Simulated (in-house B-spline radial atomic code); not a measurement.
A calculation on Ra3+: its settings, and results tabulated from the run. Computed with a B-spline radial code for spherical atoms: Dirac-Kohn-Sham wB97X, spherical fractional occupations, Fermi nucleus of rms radius 5.7211 fm.

Command:
```bash
python run_scf.py task.json out
```
Settings (nuclear radius in fm, mass in u):
```
Z                88
configuration    [Xe] 4f14 5d10 6s2 6p5
hamiltonian      dirac
method           wb97x
spin_polarised   False
nucleus          fermi
rms_radius       5.7211
atomic_mass      226.02541
speed_of_light   137.035999084
```

Output (hartree, bohr):
```
 radial grid: 77 intervals, B-splines of order 8, outer radius 51.8919 bohr

 iter        energy (Eh)    residual
    1      -25034.391829    1.28e+00
    2      -25036.903841    9.32e-02
    3      -25037.073023    3.60e-02
    4      -25037.092766    1.57e-02
    5      -25037.095283    3.41e-03
    6      -25037.095546    4.63e-04
    7      -25037.095550    4.07e-05
    8      -25037.095550    2.42e-05
    9      -25037.095550    1.47e-05
   10      -25037.095550    9.08e-07
   11      -25037.095550    7.06e-08

 total energy                    -25037.09555
 kinetic                           29955.4681
 electron-nucleus                 -63924.4519
 Hartree                            9372.9069
 exact exchange                      -79.6274
 exchange-correlation               -361.3912

 first-order corrections (not in the total)
   Gaunt                            35.7705
   retardation                      -3.7854
   frequency dependence             -0.7968
   self-energy                      28.0734
   Uehling                          -6.5551
   Wichmann-Kroll                    0.3308
   recoil                            0.0353

 orbital      occ     eigenvalue          <r>       <r^2>       <1/r>     <1/r^2>       r_max    small
 1s1/2      2.000     -3823.7571    0.0145673  0.00029643     113.406     34026.5    0.008785  1.15e-01
 2s1/2      2.000      -703.9796    0.0604582   0.0043983     28.4168     5207.19      0.0519  2.68e-02
 2p1/2      2.000      -678.0868    0.0492221  0.00305727     28.3763     1655.83     0.03744  2.70e-02
 2p3/2      4.000      -565.0658    0.0589029   0.0042276     21.6448     642.624     0.04586  2.32e-02
 3s1/2      2.000      -175.8540     0.157201   0.0284312      10.385     1218.65      0.1462  9.15e-03
 3p1/2      2.000      -164.0215     0.148033   0.0256548      10.296     399.391      0.1357  9.10e-03
 3p3/2      4.000      -138.2506     0.165525   0.0318451     8.52481     157.475      0.1525  8.00e-03
 3d3/2      4.000      -119.0903     0.143162   0.0240539     8.42449      89.316      0.1177  7.88e-03
 3d5/2      6.000      -113.7516     0.148388    0.025714     8.05107     79.8822      0.1223  7.60e-03
 4s1/2      2.000       -44.1739     0.343699    0.133475     4.43746     326.313      0.3266  3.25e-03
 4p1/2      2.000       -38.8974     0.342943    0.133956     4.32908     105.621       0.323  3.15e-03
 4p3/2      4.000       -32.3199     0.378304    0.162601     3.72202     42.1257      0.3561  2.73e-03
 4d3/2      4.000       -23.7864     0.377622     0.16447      3.5355     22.7315       0.345  2.53e-03
 4d5/2      6.000       -22.5624     0.388545    0.173889     3.40468     20.3319      0.3548  2.42e-03
 5s1/2      2.000       -10.0914     0.733549    0.601584     1.92032     78.4259      0.6909  9.75e-04
 5p1/2      2.000        -8.1134     0.769145    0.664502     1.80735     24.0141      0.7153  8.86e-04
 5p3/2      4.000        -6.6721       0.8491    0.809487     1.58743     9.71915       0.787  7.49e-04
 4f5/2      6.000       -11.3833     0.384756    0.174581     3.11306     11.8312      0.3059  2.07e-03
 4f7/2      8.000       -11.0793     0.390364    0.179575     3.06375     11.4241      0.3103  2.03e-03
 5d3/2      4.000        -3.7627     0.975511     1.08319     1.35479     4.42156      0.8666  5.68e-04
 5d5/2      6.000        -3.5555      1.00569     1.15135     1.30738     3.94841      0.8914  5.38e-04
 6s1/2      2.000        -2.3185      1.66099     3.07953    0.792052     14.9296       1.516  2.21e-04
 6p1/2      1.667        -1.7000      1.85318     3.84418    0.702351     4.08697       1.667  1.78e-04
 6p3/2      3.333        -1.4640      2.05857     4.73499    0.621335     1.67088       1.854  1.45e-04

 Slater integrals (Eh)
   F0(6s1/2,6s1/2)               0.541179
   F0(6s1/2,6p1/2)               0.510308
   G1(6s1/2,6p1/2)               0.350003
   F0(6s1/2,6p3/2)               0.477978
   G1(6s1/2,6p3/2)               0.290669
   F0(6p1/2,6p1/2)               0.485289
   F0(6p1/2,6p3/2)               0.458428
   G2(6p1/2,6p3/2)               0.241741
   F0(6p3/2,6p3/2)               0.436906
   F2(6p3/2,6p3/2)               0.240579
```

Run time, properties included: 14 s on 1 thread of Arm Neoverse V2, with other jobs on the host.

For the Dirac Hamiltonian the kinetic term is c α·p + (β - 1)c².

Caution: exact exchange at fractional occupations of open shells leaves self-interaction of up to several eV.
